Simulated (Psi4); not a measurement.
CH5S, charge +1, singlet, geometry from GFN2-xTB.

Here is a job for Psi4.
```
memory 2 GB

molecule mol {
1 1
C    -0.037477    1.185303   -0.115257
S    -0.020954   -0.617729    0.151580
H     1.251603   -0.853955   -0.249962
H    -1.068270    1.523544   -0.034385
H     0.546279    1.644049    0.679892
H     0.372452    1.446031   -1.085848
H    -0.541943   -0.987819   -1.043428
}

set {
  basis def2-tzvpd
  reference rks
}

energy('pbe')
print_variables()
```

Task: What does this run give for the nuclear repulsion energy, number of basis functions, total energy?

Result: 
The nuclear repulsion energy is 64.5817 Eh and the number of basis functions is 128. The total energy is -438.7998 Eh.
